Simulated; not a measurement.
The numbers below are computed, except where a source is named.
The lawrencium ion Lr3+, configuration [Rn] 5f14. Code: a radial shooting solver on a logarithmic mesh with Libxc functionals. Model: scalar-relativistic Kohn-Sham, exchange-only PBE, spin-polarised, spherical densities, finite nucleus; Fermi nuclear charge, rms radius 5.95 fm (estimated from 0.836 A^(1/3) + 0.57 fm).

Local quantities along the radius. ELF = 1/(1 + alpha^2) is the electron localisation function; alpha = (tau - tau_W)/tau_unif compares the Pauli kinetic energy density with that of the uniform gas (summed over spins). tau is taken from the large components.

```
   r/bohr * ELF (the largest magnitude, 1, reaches the edge; | marks zero)
 0.001012 |                                                      *
 0.001169 |                                                      *
 0.001361 |                                                      *
 0.001572 |                                                      *
 0.001815 |                                                      *
 0.002096 |                                                      *
 0.002421 |                                                      *
 0.002819 |                                                      *
 0.003255 |                                                      *
 0.003759 |                                                      *
 0.004342 |                                                     *
 0.005054 |                                                     *
 0.005837 |                                                    *
 0.006741 |                                                   *
 0.007785 |                                                *
 0.008991 |                                          *
  0.01047 |                                  *
  0.01209 |                         *
  0.01396 |                   *
  0.01612 |                 *
  0.01877 |                    *
  0.02168 |                         *
  0.02503 |                                *
  0.02891 |                                      *
  0.03339 |                                        *
  0.03887 |                                       *
  0.04489 |                                 *
  0.05184 |                         *
  0.05987 |                   *
   0.0697 |                    *
   0.0805 |                           *
  0.09297 |                                  *
   0.1074 |                                     *
    0.124 |                                  *
   0.1444 |                        *
   0.1667 |                 *
   0.1925 |                     *
   0.2223 |                                *
   0.2589 |                                      *
   0.2989 |                                    *
   0.3452 |                           *
   0.3987 |                *
   0.4605 |                 *
   0.5361 |                            *
   0.6191 |                                  *
    0.715 |                                 *
   0.8257 |                            *
   0.9613 |                         *
     1.11 |                         *
    1.282 |                           *
    1.481 |                            *
     1.71 |                         *
    1.991 |                   *
    2.299 |          *
    2.655 |   *
    3.066 |*
     3.57 *
    4.123 *
    4.761 *
```

On this mesh the ELF has minima near r = 0.016, 0.060, 0.17, 0.40, 0.96 bohr, which separate the shells, and maxima near 0.033 (0.75), 0.11 (0.70), 0.26 (0.71), 0.62 (0.64), 1.5 (0.52).

Time and hardware: the calculation behind this took 0.44 s of wall time on one thread (processor not recorded).
